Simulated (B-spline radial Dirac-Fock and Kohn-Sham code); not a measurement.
**Dipole and non-dipole photoemission parameters of Bh³⁺ 5s**

System: bohrium as Bh³⁺, configuration [Rn] 5f14 6d4 (predicted ground configuration); threshold 651.3 eV (orbital energy of the model). These are calculated numbers from an atomic code on a B-spline grid; the model is Dirac-Hartree-Slater photoionisation with a Latter tail; cross sections with all multipoles, angular parameters from the dipole term and its interference with E2.

For linearly polarised light dσ/dΩ = σ/(4π) [1 + β P₂(cos θ) + (δ + γ cos²θ) sin θ cos φ], with θ from the polarisation vector and φ the angle between the beam and the projection of the electron momentum on the plane normal to the polarisation.

```
hν (eV)  σ (kb)       β       γ
    674    33.2  -0.373  -0.039
 1253.6    14.5   0.521   0.557
 1486.9    11.7   0.705   0.686
   1950    8.17   0.947   0.845
   2000    7.88   0.965   0.857
   2110    7.31   1.003   0.880
   2230    6.75   1.038   0.900
   2340    6.28   1.066   0.915
   4420    2.40   1.343   0.872
   6150    1.41   1.444   0.718
   6360       ?       ?       ?
   7180    1.09   1.481   0.614
 8047.8   0.897   1.507   0.531
  12000   0.452   1.583   0.207
  12500   0.420   1.590   0.173
  13000   0.392   1.596   0.141
  15000   0.302   1.617   0.030
```

**Question.** Give the values at 6360 eV.

**Answer.** σ = 1.33 kb, β = 1.452, γ = 0.697.
